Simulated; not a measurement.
Reactions of `NCB(O)Cl`.

Calculated with an electronic-structure code (gas phase, PBE0-D4/def2-TZVP geometries, no zero-point term in ΔE). CCSD(T)/CBS is the MP2 limit (def2-TZVPP, def2-QZVPP) plus CCSD(T) − MP2 in def2-TZVPP, frozen cores. This one scheme is used for every species. Double bonds are as drawn, so ΔE can hold a change between cis and trans. For Ga, Se outer-core shells are correlated without core-valence functions, which leaves a few kJ/mol of doubt a bond. Scalar relativity is left out up to krypton. One conformer a species, not always the lowest.

Order these by ΔE at CCSD(T)/CBS, lowest first. (An estimate is asked.)
A. `NCB(O)Cl` + `O/C=C/BF` → `O/C=C/B(O)Cl` + `NCBF`
B. `NCB(O)Cl` + `OC=[Se]` → `NCOC=[Se]` + `OBCl`
C. `NCB(O)Cl` + `C[Si]1(Cl)CS1` → `NCBCl` + `OC[Si]1(Cl)CS1`
D. `NCB(O)Cl` + `[OH][GaH][SH]` → `OB(S)Cl` + `N[CH2][GaH][OH]`

A (+1.6 kJ/mol), B (+10.3 kJ/mol), D (+58.8 kJ/mol), C (+243.0 kJ/mol).

Largest T1 diagnostic: 0.017, for `OC=[Se]`.

Wall-clock time of a run on species here: CCSD(T)/def2-QZVPP single point, 4.8 min. It ran on 2 threads (processor not recorded). Development build of the program.
